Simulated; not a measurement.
Consider the substitution at a C–Si bond: `FC1([SiH3])O[SiH2]1` + NH₃ → `NC1(F)O[SiH2]1` + SiH₄.

Computed with an electronic-structure code on PBE0-D4/def2-TZVP structures; ΔE is electronic, products minus reactants. CCSD(T)/CBS adds triple-zeta CCSD(T) − MP2 to the extrapolated MP2 energy (def2 sets, frozen cores). This one scheme is used for every species. DFT in def2-TZVPP. One conformer a species, not always the lowest.

```tsv
level	ΔE (kJ/mol)	difference from CCSD(T)/CBS
r2SCAN-D4	9.9	-5.9
ωB97X-V	4.9	-10.9
B2PLYP	9.3	-6.5
PBE	10.2	-5.6
PBE0	5.8	-10.0
MP2/def2-TZVPP	11.6	-4.2
CCSD/def2-TZVPP	7.7	-8.1
CCSD(T)/def2-TZVPP	9.9	-5.9
SCS-MP2/def2-QZVPP	13.2	-2.6
HF/CBS(def2)	-4.8	-20.6
CCSD(T)/CBS	15.8	0
```

Largest T1 diagnostic among the species: 0.015.

From PBE to PBE0 (25 % exact exchange), in def2-TZVPP and without D4, ΔE moves by −4.4 kJ/mol. The D4 term adds +4.0 kJ/mol with B3LYP and +2.3 kJ/mol with PBE0; it sums over pairs of atoms, weighted by their polarisabilities, and B3LYP, whose exchange is more repulsive, gets the larger term. In def2-TZVPP, CCSD(T) changes the Hartree–Fock value by +16.0 kJ/mol (the triples alone add +2.2 kJ/mol) and MP2 changes it by +17.7 kJ/mol.

B3LYP here is the variant with VWN-RPA as its local correlation; programs differ in this.

CCSD(T)/CBS has its own doubt, a few kJ/mol and more with outer-core shells, so smaller differences from it don't rank the levels.

Wall times of runs on species here (4 to 10 atoms): PBE0-D4/def2-TZVPP single point (4 runs), 0.45 to 6 s each; wB97X-V/def2-TZVPP single point (4 runs), 1.9 to 13 s each; PBE0-D4/def2-TZVP relaxation (4 runs), 2 to 56 s each; CCSD(T)/def2-TZVPP single point (4 runs), 1 s to 3.4 min each. They ran on 2 to 4 threads of AMD EPYC 7R13 or Arm Neoverse V1 (where recorded). Some hosts were shared with other jobs. The program was a development build.
